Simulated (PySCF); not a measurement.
**Dipole response of Fr⁻ (francium, charge -1)**

[Rn] 7s2, closed-shell 1S. Calculation: PySCF 2.14, in aug-cc-pVTZ-X2C (10s9p7d4f, 100 functions); the spin-free X2C one-electron Hamiltonian (Gaussian nucleus). Coupled (time-dependent) response in atomic units; α is the mean over directions.

```
method  mean α (bohr³)  C₆ (like pair)    S(−4)
   UHF            2757          135100  6488000
```

S(−4) is the Cauchy moment in α(ω) = α(0) + S(−4) ω² + …

α(iu) at UHF:

| u (hartree) | α(iu) (bohr³) |
| --- | --- |
| 0 | 2757 |
| 0.0500 | 585.4 |
| 0.100 | 204.9 |
| 0.200 | 68.59 |
| 0.300 | 38.80 |
| 0.500 | 20.43 |
| 0.750 | 12.26 |
| 1.00 | 8.301 |
| 1.50 | 4.585 |
| 2.00 | 2.942 |
| 3.00 | 1.536 |
| 5.00 | 0.6423 |

For an ion, C₆ is the dispersion term alone; charge-induced terms of lower order in 1/R come first.

Spin-orbit coupling, which splits the p, d and f shells strongly at this Z, is absent. The outer electron is barely bound at this level, so radii and moments hang on the diffuse functions.
